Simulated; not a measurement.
`[CH3][SnH2][SiH2]N` + `C=N` → `C=[N][SnH2][CH3]` + `N[SiH3]`  (cleavage of the Sn–Si bond)

Gas-phase electronic energies from the program, PBE0-D4/def2-TZVP geometries. CBS: MP2 limit from def2 TZ/QZ plus the TZ coupled-cluster correction, frozen cores. This one scheme is used for every species. Functionals use def2-TZVPP. Elements past krypton have def2 core potentials. For Sn outer-core shells are correlated without core-valence functions, which leaves a few kJ/mol of doubt a bond. One conformer a species, not always the lowest.

`[CH3][SnH2][SiH2]N`:

Z-matrix (Å, degrees):
```
C
Sn 1 2.151
H 1 1.090 2 110.0
H 1 1.090 2 110.0 3 -120.1
H 1 1.090 2 110.0 3 119.9
Si 2 2.580 1 111.0 3 58.0
H 2 1.718 1 107.6 3 -63.1
H 2 1.716 1 108.1 3 -178.2
N 6 1.729 2 115.5 1 -58.2
H 6 1.489 2 108.4 1 61.6
H 6 1.488 2 108.9 1 -179.7
H 9 1.008 6 118.7 2 72.9
H 9 1.008 6 119.1 2 -66.3
```

`C=N`:

Cartesian coordinates in Å:
```
C 0.028 0.336 -0.196
N 0.518 -0.712 0.305
H -1.031 0.616 -0.153
H 0.690 1.029 -0.718
H -0.204 -1.270 0.762
```

`C=[N][SnH2][CH3]`:

Z-matrix (Å, degrees):
```
Sn
N 1 2.059
C 1 2.131 2 106.3
H 1 1.720 2 107.7 3 121.0
H 1 1.708 2 106.7 3 -119.6
C 2 1.257 1 119.5 3 -122.1
H 3 1.090 1 109.7 2 63.8
H 3 1.090 1 109.2 2 -55.7
H 3 1.090 1 110.5 2 -175.8
H 6 1.104 2 125.7 1 -0.7
H 6 1.100 2 119.7 1 179.3
```

`N[SiH3]`:

```xyz
7

N    -0.594    0.635   -0.618
Si    0.353   -0.469    0.301
H    -0.150    1.424   -1.060
H    -1.520    0.878   -0.304
H     1.530   -0.854   -0.520
H     0.870    0.043    1.606
H    -0.488   -1.657    0.595
```

```tsv
level	ΔE (kJ/mol)
r2SCAN	25.6
SCS-MP2/def2-TZVPP	12.5
SCS-MP2/def2-QZVPP	13.4
CCSD/CBS(def2)	22.9
```

**Question.** What does CCSD(T)/CBS give? (Best estimate.)

**Answer.** The calculation gave: +22.3 kJ/mol. The listed levels differ from it by 3.3, -9.8, -8.9, 0.6 kJ/mol.

Largest T1 diagnostic among the species: 0.013.

In def2-TZVPP, CCSD(T) changes the Hartree–Fock value by +8.1 kJ/mol (the triples alone add −0.7 kJ/mol) and MP2 changes it by +3.6 kJ/mol.

CCSD(T)/CBS has its own doubt, a few kJ/mol and more with outer-core shells, so smaller differences from it don't rank the levels.

Wall-clock times of runs on species here (5 to 13 atoms): PBE0-D4/def2-TZVPP single point (4 runs), 0.6 to 4.4 s each on 2 to 4 threads; PBE0-D4/def2-TZVP vibrational analysis (2 runs), 11 to 15 s each on 2 to 4 threads; PBE0-D4/def2-TZVP relaxation (4 runs), 4 to 65 s each on 2 to 4 threads; MP2/def2-QZVPP single point (2 runs), 18 to 30 s each on 4 threads; CCSD(T)/def2-QZVPP single point (2 runs), 21 to 49 s each on 2 to 4 threads; CCSD(T)/def2-TZVPP single point (4 runs), 2.5 s to 6.3 min each on 2 to 4 threads. They ran on Arm Neoverse V1 or Arm Neoverse V2 (where recorded). Some hosts were shared, and the program was a development build.
